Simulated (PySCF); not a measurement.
Method: B3LYP-D3(BJ)/def2-TZVP run with PySCF. Gas-phase values, no solvent. One relaxed conformer stands for a flexible species; it need not be the lowest. B3LYP has the VWN-RPA correlation part, as in Gaussian. Excitations are Tamm–Dancoff values on a coarser integration grid. The basis has no diffuse functions, so Rydberg states are missing or too high.

Reference species (SMILES): `O(C)C1CC1` (C–O–C–C torsion 83°) (neutral, multiplicity 1).

```yaml
T1 excitation (TDA): 6.94 eV
HOMO: -6.97 eV
```

Changed species: `[SiH3]C1CC1` (X = silyl; the reference has X = methoxy).

Problem. Give the shifts of the T1 excitation (TDA) and HOMO.

Solution. the T1 excitation (TDA) increases by 0.52 eV, to 7.46 eV; the HOMO drops by 1.10 eV, to -8.07 eV.
